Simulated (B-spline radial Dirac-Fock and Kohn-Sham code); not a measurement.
## Relativistic shifts of the levels of Rf¹¹⁺

System: Rf¹¹⁺ in the configuration [Rn] 5f7 (tabulated as the ground configuration, which this calculation does not bear out).

Both columns are ΔSCF binding energies of the configuration average from a radial finite-basis atomic code: non-relativistic Hartree-Fock with a point nucleus, and Dirac-Fock with a finite nucleus and the Coulomb interaction alone, averaged over the two j levels with weights 2j+1.

```tsv
shell	Hartree-Fock (eV)	Dirac-Fock (eV)	shift (eV)	shift (%)
1s	130495.0	158167.7	+27672.68	+21.21
2s	23544.4	31375.7	+7831.24	+33.26
2p	22850.7	25583.4	+2732.66	+11.96
3s	6407.5	8460.4	+2052.96	+32.04
3p	6060.3	6853.2	+792.84	+13.08
3d	5418.1	5382.2	-35.87	-0.66
4s	1920.6	2507.7	+587.11	+30.57
4p	1752.0	1970.8	+218.74	+12.48
4d	1438.2	1422.2	-16.01	-1.11
4f	997.8	929.2	-68.62	-6.88
5s	610.1	770.3	+160.20	+26.26
5p	536.2	589.1	+52.91	+9.87
5d	401.7	391.4	-10.33	-2.57
5f	238.9	220.4	-18.55	-7.76
6s	228.9	270.7	+41.85	+18.29
6p	198.7	210.9	+12.27	+6.18
```

Relativity binds 1s, 2s, 2p, 3s, 3p, 4s, 4p, 5s, 5p, 6s, 6p more strongly, among those listed most of all 2s in relative terms, and 3d, 4d, 4f, 5d, 5f more weakly, because the contracted s and p shells screen the nucleus better.
